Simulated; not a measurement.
Input (CCSD(T)/6-31G*):

Input:
```yaml
crystal:
  periodic: [false, false, false]
  atoms:
    - {symbol: C, position_ang: [-1.16979933, -0.02795748, 0.30417577]}
    - {symbol: Si, position_ang: [0.57568461, 0.01092575, -0.22556764]}
    - {symbol: H, position_ang: [-1.80015384, 0.85093633, 0.15655899]}
    - {symbol: H, position_ang: [-1.73943850, -0.95568380, 0.22400751]}
    - {symbol: H, position_ang: [1.28893734, -1.11663320, 0.52008273]}
    - {symbol: H, position_ang: [1.20986652, 1.23616507, 0.43224315]}
basis:
  gaussian:
    orbitals: 6-31G*
total_charge: -1
magnetization: {spin_polarized: true, initial_magnetization: 1}
correlation: {method: ccsd_t, electrons: outside_noble_gas}
```

Output:

```
WARN dft: RAYON_NUM_THREADS=1 ignored (pool sized by the plan → 1); use --threads N
Functional definition: HF
integrals: 0.02 GiB planned
436 factors; integrals over basis functions are off by at most 9.1e-4 eV
mean field: 0.09 GiB planned
mean field evaluation 1: about -8951.7622 eV, gradient 1.0e1 eV
mean field evaluation 2: about -8951.7920 eV, gradient 1.0e1 eV
mean field evaluation 4: about -8952.8747 eV, gradient 1.4e0 eV
mean field evaluation 8: about -8952.9407 eV, gradient 2.2e-1 eV
mean field evaluation 16: about -8951.7624 eV, gradient 1.0e1 eV
mean field evaluation 32: about -8949.2703 eV, gradient 3.9e-1 eV
mean field -8952.94441350 eV, -329.0146386726 hartree, gradient 2.0e-6 eV, S^2 0.786766; 0 other end points of the search recorded, 0 dependent functions left out
6 core orbitals not correlated
reference -8952.94441350 eV, -329.0146386726 hartree; 7, 6 occupied and 29, 30 virtual orbitals, 436 factors
second order -5.37293075 eV of doubles, -0.00000000 eV of singles
coupled cluster: 0.10 GiB planned
cycle   1  -6.01366916 eV  change   -6.4e-1 eV  update   8.2e-2
cycle   2  -6.32038814 eV  change   -3.1e-1 eV  update   3.3e-2
cycle   3  -6.37507760 eV  change   -5.5e-2 eV  update   2.0e-2
cycle   4  -6.37892000 eV  change   -3.8e-3 eV  update   1.2e-2
cycle   5  -6.38208499 eV  change   -3.2e-3 eV  update   5.2e-3
cycle   6  -6.38300951 eV  change   -9.2e-4 eV  update   2.0e-3
cycle   7  -6.38339735 eV  change   -3.9e-4 eV  update   8.7e-4
cycle   8  -6.38353762 eV  change   -1.4e-4 eV  update   3.2e-4
cycle   9  -6.38343955 eV  change    9.8e-5 eV  update   1.4e-4
cycle  10  -6.38348350 eV  change   -4.4e-5 eV  update   5.5e-5
cycle  11  -6.38349534 eV  change   -1.2e-5 eV  update   2.6e-5
cycle  12  -6.38349389 eV  change    1.4e-6 eV  update   1.1e-5
perturbative correction -0.18618385 eV, -0.0068421301 hartree
Total energy: -8959.51409124 eV, -329.2560698764 hartree
```
